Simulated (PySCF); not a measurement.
Bonds (- single, = double, # triple, : aromatic): C1-P2, P2-C3, C3-C4, C4-C5, C5=O6, C5-C7, C7-C8, C8-P2. C1 carries H9, H10, H11; P2 carries H12; C3 carries H13, H14; C4 carries H15, H16; C7 carries H17, H18; C8 carries H19, H20. Formal charges: P2 +1.

Total charge +1. H14, H15, H18, H19 are cis to C1 on the ring; H13, H16, H17, H20 are trans to C1 on the ring.

Geometry: PBE0-D3(BJ)/def2-SVP; GIAO shifts from PySCF 2.14, gas phase, non-relativistic, averaged over equivalent atoms.

At HF/pcSseg-1 (203 basis functions, 23 s wall time on 1 thread of an Arm Neoverse V1, shared host):
| atoms | δ (ppm) |
| --- | --- |
| C5 | 196.1 |
| C4/C7 | 32.0 |
| C3/C8 | 14.6 |
| C1 | 2.8 |
| P2 | -21.4 |
| O6 | 749.9 |
| H12 | 5.55 |
| H15/H18 | 3.22 |
| H13/H20 | 2.39 |
| H16/H17 | 2.28 |
| H9/H10/H11 | 2.09 |
| H14/H19 | 2.00 |

Referencing at the same level of theory: $^{13}$C (σref 190.85), $^{1}$H (σref 31.69) against TMS; $^{31}$P (σref 356.22) against H3PO4; H2O for $^{17}$O (σref 333.31).

What do these become at PBE0/pcSseg-1?

Answers


| atoms | δ at PBE0/pcSseg-1 | change |
| --- | --- | --- |
| C5 | 196.8 | +0.7 |
| C4/C7 | 36.5 | +4.5 |
| C3/C8 | 20.9 | +6.3 |
| C1 | 4.3 | +1.5 |
| P2 | -29.3 | -7.9 |
| O6 | 750.4 | +0.5 |
| H12 | 5.84 | +0.29 |
| H15/H18 | 3.08 | -0.14 |
| H13/H20 | 2.64 | +0.25 |
| H16/H17 | 2.58 | +0.30 |
| H9/H10/H11 | 2.05 | -0.04 |
| H14/H19 | 2.34 | +0.34 |

References, each an isolated molecule treated in the same way: $^{13}$C (σref 184.41), $^{1}$H (σref 31.27) against TMS; H3PO4 for $^{31}$P (σref 310.13); $^{17}$O (σref 334.56) against H2O.

The largest change is at P2 (phosphorus bonded to 3 C, H, in a 6-membered ring). Cost: 203 basis functions, 42 s wall time on 1 thread of an Arm Neoverse V1, shared host. The order of the carbon signals is the same at both levels.

Unscaled 17O shifts of doubly bonded oxygen tend to come out too high, by tens of ppm or more. Experimental scales use liquid or dissolved standards, which lie at an offset from isolated H2O (liquid H2O: subtract about 36 ppm) and H3PO4.
